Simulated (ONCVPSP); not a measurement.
# Hardness and transferability of assorted potentials

Generated with ld1.x 7.5 (TM, RRKJ, ultrasoft, PAW), atompaw 4.2 or ONCVPSP 4.0.1. The cutoff is in Ry: for ld1.x and atompaw files where the sum of valence levels is converged to 10 mRy in a Bessel basis, for ONCV files where the hardest occupied wave has 1 mHa per electron of residual kinetic energy. The error is the largest all-electron minus pseudo excitation energy over each file’s own four to seven test configurations (ionisations up to +4, promotions, holes and added fractions of an electron), all of which were solved. The labels leave out finer settings (local radius, basis sizes, second energies), which also bear on the numbers. Spin-polarised tests are not counted. The rows are a selection from randomly drawn settings: files with unsolved tests, undetermined cutoffs or missed reference levels are left out.

A true bound ghost makes a file unfit for plane-wave use even where its test errors are small: the radial tests pick states by their node count and pass the ghost by.

| element | potential | cutoff (Ry) | largest error (meV) | bound ghosts |
| --- | --- | --- | --- | --- |
| B | ONCV, PBEsol, scalar-relativistic, rc 1.50/1.45/1.40 (spd), local smoothed, core correction yes, reference 2s1.5, qcut 3.5/6.2/6.6, projectors 2/2/2 | 74 | +32 | none |
| O | ONCV, PBEsol, scalar-relativistic, rc 0.75/2.10/2.25 (spd), local smoothed, core correction no, reference 2s1.75 2p4.25, qcut 7.1/7.8/3.6, projectors 2/1/3 | 287 | +623 | none |
| Ne | ONCV, PBEsol, scalar-relativistic, rc 0.50/1.55/1.65 (spd), local smoothed, core correction no, reference 2s2 2p4, qcut 15.1/10.1/5.1, projectors 2/2/2 | 215 | +2329 | s |
| Fe | ONCV, PBE, fully relativistic, rc 0.80/1.00/1.90 (spd), local smoothed, core correction yes, reference 3s2 3p6 3d6, qcut 9.7/17.2/9.1, projectors 2/2/2 | 253 | +173 | none |
| Mo | ONCV, PW91, fully relativistic, rc 1.10/2.10/2.25 (spd), local smoothed, core correction yes, reference 4s2 4p6 4d5, qcut 4.6/8.1/5.8, projectors 2/2/1 | 191 | +36 | none |
| Os | ONCV, LDA (Perdew-Wang 92), scalar-relativistic, rc 1.80/1.70/1.70 (spd), local d, core correction no, reference 5s2 5p6 5d6 6s1.5 6p0.5, qcut 8.6/10.1/10.1, projectors 2/2/0 | 60 | -87 | none |
| Pt | ONCV, PBE, scalar-relativistic, rc 1.65/1.10/1.85/1.65 (spdf), local smoothed, core correction yes, reference 5s2 5p6 5d9, qcut 5.6/8.4/6.9/7.7, projectors 2/2/2/2 | 97 | -542 | none |
| Pa | ONCV, LDA (Perdew-Wang 92), fully relativistic, rc 2.86/2.28/4.78/1.98 (spdf), local smoothed, core correction yes, reference 5f2 6s2 6p6 6d1 7s1, qcut 5.5/4.1/3.8/11.1, projectors 2/2/3/2 | 75 | +44 | none |

Problem. Fill in the row for Te: ONCV, PBE, scalar-relativistic, rc 1.35/1.30/0.90 (spd), local smoothed, core correction yes, reference 4s2 4p6 4d10 5s1.75 5p4.25, qcut 8.1/12.5/9, projectors 2/2/2.

Solution. cutoff 257 Ry, largest error -512 meV, bound ghosts: none.

Time and hardware: 9 timed runs behind this took 3.2 to 13 s of wall time each (median 5.7 s), on one thread (processor not recorded).
